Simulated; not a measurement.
C$_{2}$H$_{10}$NPSi (SMILES CN(C)[SiH2]P), singlet, at a GFN2-xTB geometry, with bond 8-2 at 1.4 times its length; SC-NEVPT2/STO-3G, CASSCF(4,5).

Here is a job for the program.
Input:
```yaml
crystal:
  periodic: [false, false, false]
  atoms:
    - {symbol: Si, position_ang: [0.38025549, -0.84959596, 0.25051291]}
    - {symbol: P, position_ang: [1.74631626, 0.20499282, -1.17582258]}
    - {symbol: N, position_ang: [-0.93110373, 0.21134849, 0.56106000]}
    - {symbol: C, position_ang: [-1.34985759, 1.26066024, -0.33499734]}
    - {symbol: C, position_ang: [-1.97337905, -0.18595729, 1.47227468]}
    - {symbol: H, position_ang: [0.04197149, -2.13402903, -0.39592561]}
    - {symbol: H, position_ang: [0.97687782, -1.14242886, 1.56149247]}
    - {symbol: H, position_ang: [2.45936213, 1.44667438, 0.12488123]}
    - {symbol: H, position_ang: [2.78192152, -0.68513780, -0.98097288]}
    - {symbol: H, position_ang: [-2.21098687, 0.95519465, -0.94062757]}
    - {symbol: H, position_ang: [-0.53029352, 1.52355988, -1.00304616]}
    - {symbol: H, position_ang: [-1.63305711, 2.14813604, 0.23919188]}
    - {symbol: H, position_ang: [-2.33233434, 0.68254220, 2.03083963]}
    - {symbol: H, position_ang: [-2.82462671, -0.62808801, 0.94204737]}
    - {symbol: H, position_ang: [-1.58628164, -0.91986349, 2.17282347]}
basis:
  gaussian:
    orbitals: STO-3G
magnetization: {spin_polarized: false}
correlation: {method: sc_nevpt2, electrons: all, active_space: {window: {electrons: 4, orbitals: 5}}}
```

What the program printed (banner, timings and long lists left out):

```
Functional definition: HF
543 factors; integrals over basis functions are off by at most 4.4e-5 eV
mean field evaluation 1: about -20592.3921 eV, gradient 1.7e1 eV
mean field evaluation 2: about -20592.6433 eV, gradient 1.7e1 eV
mean field evaluation 4: about -20593.8600 eV, gradient 1.3e0 eV
mean field evaluation 8: about -20593.8680 eV, gradient 2.3e-2 eV
mean field -20593.86799688 eV, -756.8106898601 hartree, gradient 8.1e-7 eV, S^2 0.000000; 0 other end points of the search recorded, 0 dependent functions left out; unrestricted orbitals would lower it
reference -20593.86799688 eV, -756.8106898601 hartree; 29, 29 occupied and 14, 14 virtual orbitals, 543 factors
state -20595.67790877 eV, -756.8772028955 hartree
state -20595.67790877 eV, -756.8772028955 hartree; corrected -20601.17296881 eV, -757.0791426273 hartree
state -20595.58858048 eV, -756.8739201413 hartree
state -20595.58858048 eV, -756.8739201413 hartree; corrected -20601.13895976 eV, -757.0778928175 hartree
state -20595.67790877 eV, -756.8772028955 hartree; corrected -20601.17296881 eV, -757.0791426273 hartree
state -20595.49457352 eV, -756.8704654492 hartree
state -20595.49457352 eV, -756.8704654492 hartree; corrected -20601.09215143 eV, -757.0761726433 hartree
state -20595.67790877 eV, -756.8772028955 hartree; corrected -20601.17296881 eV, -757.0791426273 hartree
2 active orbitals were swapped for others, from the solution at -20595.58851271 eV, -756.8739176507 hartree to that at -20595.67783650 eV, -756.8772002394 hartree; typed "places" are swapped only where nearly empty or full, and so, without "given_window_search", are "orbital_numbers", "shells" and a window whose orbitals a file names under [Active]
Total energy: -20601.17296881 eV, -757.0791426273 hartree
```
